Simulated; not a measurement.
Reaction (ligand exchange at a Ge–N bond): `[CH3][GeH]([NH2])[NH2]` + HCl → `[CH3][GeH]([NH2])[Cl]` + NH₃

Gas-phase electronic energies from the program, PBE0-D4/def2-TZVP geometries. CCSD(T)/CBS adds triple-zeta CCSD(T) − MP2 to the extrapolated MP2 energy (def2 sets, frozen cores). This one scheme is used for every species. Functionals use def2-TZVPP. B3LYP here is the variant with VWN-RPA as its local correlation; programs differ in this. For Ge outer-core shells are correlated without core-valence functions, which leaves a few kJ/mol of doubt a bond. Scalar relativity is left out up to krypton. One conformer a species, not always the lowest.

`[CH3][GeH]([NH2])[NH2]`:

Cartesian coordinates in Å:
```
C 0.993 -1.292 0.447
Ge -0.040 0.347 0.324
N 0.715 1.477 -0.911
N -1.721 -0.158 -0.253
H 0.570 -1.967 1.193
H 0.995 -1.797 -0.520
H 2.022 -1.062 0.726
H -0.035 1.147 1.651
H 0.517 2.456 -0.763
H 0.503 1.243 -1.871
H -2.102 -0.968 0.218
H -2.416 0.574 -0.241
```

HCl:

```xyz
2

Cl   -0.544   -0.182   -0.283
H     0.544    0.182    0.283
```

`[CH3][GeH]([NH2])[Cl]`:

Cartesian coordinates in Å:
```
C 0.109 -0.529 1.387
Ge 0.489 0.316 -0.311
N -0.703 -0.262 -1.563
Cl 0.332 2.469 0.027
H -0.905 -0.282 1.702
H 0.201 -1.612 1.290
H 0.806 -0.172 2.144
H 1.900 0.099 -0.870
H -0.554 0.106 -2.492
H -1.674 -0.133 -1.314
```

NH₃:

Cartesian coordinates in Å:
```
N 0.043 -0.258 0.105
H 0.527 0.452 0.641
H 0.370 -0.183 -0.850
H -0.939 -0.011 0.103
```

```tsv
level	ΔE (kJ/mol)	difference from CCSD(T)/CBS
PBE-D4	-88.6	-6.1
r2SCAN-D4	-89.8	-7.3
PBE0-D4	-89.3	-6.8
B3LYP-D4	-88.5	-6.0
PBE	-89.0	-6.5
r2SCAN	-90.0	-7.5
PBE0	-89.5	-7.0
B3LYP	-88.8	-6.3
HF/def2-TZVPP	-91.7	-9.2
SCS-MP2/def2-TZVPP	-81.8	0.7
CCSD/def2-TZVPP	-80.0	2.5
CCSD(T)/def2-TZVPP	-79.8	2.7
MP2/def2-QZVPP	-84.2	-1.7
HF/CBS(def2)	-91.6	-9.1
MP2/CBS(def2)	-85.4	-2.9
CCSD/CBS(def2)	-82.7	-0.2
CCSD(T)/CBS	-82.5	0
```

Largest T1 diagnostic among the species: 0.010.

In def2-TZVPP, CCSD(T) changes the Hartree–Fock value by +11.9 kJ/mol (the triples alone add +0.2 kJ/mol) and MP2 changes it by +9.1 kJ/mol.

CCSD(T)/CBS has its own doubt, a few kJ/mol and more with outer-core shells, so smaller differences from it don't rank the levels.

Wall-clock times of runs on species here (2 to 12 atoms): PBE0-D4/def2-TZVPP single point (4 runs), 0.2 to 3.6 s each; B3LYP-D4/def2-TZVPP single point (4 runs), 0.25 to 5.5 s each; r2SCAN-D4/def2-TZVPP single point (4 runs), 0.6 to 6 s each; PBE0-D4/def2-TZVP vibrational analysis (3 runs), 1.5 s to 2.4 min each; PBE0-D4/def2-TZVP relaxation (4 runs), 0.65 s to 1.7 min each; CCSD(T)/def2-TZVPP single point (4 runs), 0.25 s to 3 min each. They ran on 2 to 4 threads of various AMD EPYC, Arm Neoverse and Intel Xeon processors (where recorded). Some hosts were shared, so the times are rough. The program was a development build.
